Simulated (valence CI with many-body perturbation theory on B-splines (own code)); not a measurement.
## Hs101+: key properties

Level of theory: valence CI with perturbative core correlation (CI+MBPT): five valence electrons over a frozen Dirac-Fock core [He], a basis of 9 s, 9 p, 8 d, 6 f, 3 g, 1 h functions for each j, with the one-electron correlation potential Σ1 (screened to all orders), the two-electron term Σ2, the three-electron term Σ3, Breit, model QED; selected single and double excitations, second order for the rest (own B-spline code, finite nucleus).

The last digits are not significant, and no measured levels were compared; by estimate large intervals hold to a few tenths of a per cent, small ones and those within an open d or f shell to about a per cent. Among the levels kept, up to 1500 cm⁻¹ of a level comes from second order outside the variational space, and about a tenth of that is noise between levels of different J, which matters for small intervals.

Levels are named by their leading jj configuration (3d3/2^4 stands for four electrons in 3d with j = 3/2), which in mixed levels can hold well under half, so a name can repeat and another be missing.

Rates and lifetimes use the calculated energies. Strong lines usually hold to 10 to 20 %, long lifetimes can be off by a factor of two.

What is the ground level?

(2s^2 2p1/2^2 2p3/2) J=3/2, composition 50 % 2s²2p³ ²P° + 28 % 2s²2p³ ²D° + 23 % 2s²2p³ ⁴S°, g = 1.258.

How well does LS coupling describe the low levels?

Among the lowest 20 levels the leading LS term, summed over configurations, holds 63 % on average. For single configurations the figures are 63 % in LS and 100 % in jj coupling. Terms mix most in the J = 3/2 level at 1529.9 Ry, where the leading one holds 36 %.

What is the ionisation energy?

37545 eV; NIST lists 37500 ± 500 eV (theoretical).

Among levels below 2288.3 Ry, which E1 lines absorb most strongly from the ground level?

to (2s^2 2p1/2^2 3d5/2) J=5/2 at 0.05762 nm, f = 0.529; to (2s^2 2p1/2 2p3/2 3d3/2) J=5/2 at 0.04116 nm, f = 0.394; to (2s 2p1/2^2 2p3/2^2) J=3/2 at 0.1253 nm, f = 0.282.

Where does the other parity begin?

At (2s 2p1/2^2 2p3/2^2) J=5/2, 713.2 Ry.

What are the static dipole polarisabilities of the lowest levels?

(2s^2 2p1/2^2 2p3/2) J=3/2 6.23e-06 (tensor 7.8e-07) bohr³, of which the core gives 2.84e-08.

Time and hardware: the run behind this took 2.7 min of wall time on one thread of Arm Neoverse V2. The host was shared with other jobs, which can slow a run.
